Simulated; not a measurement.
Reaction (ligand exchange at a Ga–C bond): `[SiH3]/C=[CH]\[GaH2]` + NH₃ → `[NH2][GaH2]` + `C=C[SiH3]`

Computed with an electronic-structure code on PBE0-D4/def2-TZVP structures; ΔE is electronic, products minus reactants. CBS: MP2 limit from def2 TZ/QZ plus the TZ coupled-cluster correction, frozen cores. This one scheme is used for every species. DFT in def2-TZVPP. For Ga outer-core shells are correlated without core-valence functions, which leaves a few kJ/mol of doubt a bond. Scalar relativity is left out up to krypton.

```tsv
level	ΔE (eV)
LDA (SPW92)	-0.53
PBE-D4	-0.54
revPBE-D4	-0.53
PBE0-D4	-0.54
CAM-B3LYP-D4	-0.68
BHLYP	-0.74
HF/def2-SVP	-0.87
SCS-MP2/def2-QZVPP	-0.65
```

Problem. What does CCSD(T)/CBS give? (Estimate.)

Solution. The calculation gave: -0.59 eV. The listed levels differ from it by 0.06, 0.05, 0.06, 0.05, -0.09, -0.15, -0.28, -0.06 eV.

Problem. What do rigid-rotor, harmonic-oscillator terms from PBE0-D4/def2-TZVP frequencies (298.15 K, 1 bar) make of the CCSD(T)/CBS value? (Best estimate.)

Solution. Computed: ΔZPE = +0.02 eV, ΔH = -0.59 eV, ΔS = 19 J/(mol·K), ΔG = -0.65 eV.

Largest T1 diagnostic among the species: 0.014.

Leaving LDA and LC-ωPBE aside and taking each functional with its dispersion term where it has one, the values, not all of them listed here, spread over 0.16 eV, from B2PLYP to revPBE-D4. LDA lies +0.08 eV from PBE without D4. The D4 term adds +0.10 eV with B3LYP and +0.06 eV with PBE0; it sums over pairs of atoms, weighted by their polarisabilities, and B3LYP, whose exchange is more repulsive, gets the larger term.

B3LYP here is the variant with VWN-RPA as its local correlation; programs differ in this.

CCSD(T)/CBS has its own doubt, a few kJ/mol and more with outer-core shells, so smaller differences from it don't rank the levels.

Wall-clock times of runs on species here (4 to 11 atoms): LC-wPBE/def2-TZVPP single point (3 runs), 0.45 to 2.5 s each; CAM-B3LYP-D4/def2-TZVPP single point (4 runs), 0.5 to 3.4 s each; PBE0-D4/def2-TZVP relaxation (4 runs), 2.3 to 17 s each; PBE0-D4/def2-TZVP vibrational analysis (4 runs), 7.5 s to 2.1 min each. They ran on 2 to 4 threads of various AMD EPYC and Arm Neoverse processors (where recorded). Some hosts were shared, so the times are rough. The program was a development build.
